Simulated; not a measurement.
Results of a calculation; reference values are marked as such.
All-electron atom: Mt in [Rn] 5f14 6d7 7s2 (a chosen configuration; the ground configuration is not known). Code: a radial shooting solver on a logarithmic mesh with Libxc functionals. Model: Dirac Kohn-Sham, BLYP, spin-unpolarised, spherical densities, finite nucleus; open shells are shared between the two j in proportion to 2j + 1; Fermi nuclear charge, rms radius 6.02 fm (estimated from 0.836 A^(1/3) + 0.57 fm).

Unscreened Slater integrals over Kohn-Sham orbitals (cm^-1). Large and small components are both included.

\begin{tabular}{lr}
integral & value \\ \hline
F0(6d5/2,6d5/2) & 96237 \\
F2(6d5/2,6d5/2) & 49479 \\
F4(6d5/2,6d5/2) & 32508 \\
F0(6d5/2,6d3/2) & 100580 \\
F2(6d5/2,6d3/2) & 51760 \\
G2(6d5/2,6d3/2) & 51466 \\
G4(6d5/2,6d3/2) & 33944 \\
F0(6d5/2,7s1/2) & 81234 \\
G2(6d5/2,7s1/2) & 31413 \\
F0(6d5/2,6p3/2) & 114090 \\
F2(6d5/2,6p3/2) & 53868 \\
G1(6d5/2,6p3/2) & 60352 \\
G3(6d5/2,6p3/2) & 37616 \\
F0(6d3/2,6d3/2) & 105560 \\
F2(6d3/2,6d3/2) & 54893 \\
F0(6d3/2,7s1/2) & 83538 \\
G2(6d3/2,7s1/2) & 28264 \\
F0(6d3/2,6p3/2) & 121570 \\
F2(6d3/2,6p3/2) & 60255 \\
G1(6d3/2,6p3/2) & 71391 \\
G3(6d3/2,6p3/2) & 44458 \\
F0(7s1/2,7s1/2) & 73179 \\
F0(7s1/2,6p3/2) & 89649 \\
G1(7s1/2,6p3/2) & 12158 \\
F0(6p3/2,6p3/2) & 148660 \\
F2(6p3/2,6p3/2) & 81299 \\
\end{tabular}

The run behind this took 0.27 s (wall time) on one thread (processor not recorded).
